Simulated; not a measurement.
Si6C3⁺. The state is a doublet with charge 1. Geometry B3LYP-D4/def2-SVP, that of the neutral singlet; atoms count from 1.

```xyz
9

Si   -0.222   -1.402   -1.864
Si    1.774   -1.080    1.084
Si    0.205    2.272   -0.382
Si   -1.719    0.839   -1.061
Si    0.237    1.148    1.845
Si   -0.621   -1.803    0.617
C     0.356    0.415   -0.285
C    -0.974    0.537    0.597
C     0.963   -0.924   -0.551
```

The structure comes from a short search, and lower isomers may exist.

(1) Estimate the Mulliken populations from the PBE0/def2-TZVP orbitals of the program.

(2) Where does the spin sit?

(3) And the Mayer bond orders between bonded heavy atoms (over 0.3)?

## Answers

(1) 
| atom | charge (e) | spin (α − β) |
| --- | --- | --- |
| Si1 | 0.25 | 0.24 |
| Si2 | 0.25 | 0.24 |
| Si3 | 0.30 | 0.14 |
| Si4 | 0.21 | 0.05 |
| Si5 | 0.21 | 0.05 |
| Si6 | 0.28 | 0.36 |
| C7 | -0.04 | -0.04 |
| C8 | -0.19 | 0.00 |
| C9 | -0.27 | -0.03 |
Mulliken values and Mayer orders depend strongly on the basis.

(2) Summed by element: Si 1.07, C -0.07, of 1 unpaired in all. Largest on single atoms: Si6 0.36, Si2 0.24, Si1 0.24.

(3) Si1–Si6 0.52 (2.54 Å); Si1–C9 1.08 (1.83 Å); Si2–Si6 0.52 (2.54 Å); Si2–C9 1.08 (1.83 Å); Si3–Si4 0.56 (2.49 Å); Si3–Si5 0.56 (2.49 Å); Si3–C7 0.99 (1.87 Å); Si4–C7 0.40 (2.26 Å); Si4–C8 0.98 (1.84 Å); Si5–C7 0.40 (2.26 Å); Si5–C8 0.98 (1.84 Å); Si6–C9 0.54 (2.16 Å); C7–C8 0.73 (1.60 Å); C7–C9 0.86 (1.49 Å). Values over 0.3 also appear between atoms too far apart for a bond (Si1–Si4 0.46 at 2.81 Å; Si2–Si5 0.46 at 2.81 Å; Si3–C8 0.34 at 2.31 Å; Si6–C8 0.45 at 2.37 Å); they arise where an orbital or an unpaired electron spreads over both atoms.
